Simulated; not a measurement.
```yaml
crystal:
  periodic: [false, false, false]
  atoms:
    - {symbol: Se, position_ang: [-1.512296, 0.604285, 0.934884]}
    - {symbol: Se, position_ang: [0.590544, 1.676668, 0.795930]}
    - {symbol: Se, position_ang: [0.022518, -1.121390, -1.503403]}
    - {symbol: Se, position_ang: [-0.786281, -1.593733, 0.628240]}
    - {symbol: Se, position_ang: [1.685515, 0.434161, -0.855651]}
basis:
  gaussian: {orbitals: def2-TZVP, initial_orbitals: start.molden}
total_charge: 1
magnetization: {spin_polarized: true, initial_magnetization: 1}
hamiltonian: {xc: {name: wB97X-V}}
scf: {omitted_lower_state_checks: [starts]}
output: {orbitals: {seedname: orbitals}}
```

The file start.molden holds the orbitals of an earlier run on this structure, at another level or in another basis.

```sh
$ dft run in.yaml --threads 4 --pin off --events-out ev --progress --plain --max-ram 4787MiB
```

**Question.** Does this run fit into the memory that it is given?

**Answer.** No. It has 240 basis functions, and the program plans for 6 GiB where 5 GiB are given.

Timing: the wB97X-V/def2-TZVP single point behind this (5 atoms in its input) lasted 1.8 s of wall time on 4 threads of AMD EPYC 7B13. The host was shared, so the time is rough. The program was a development build.
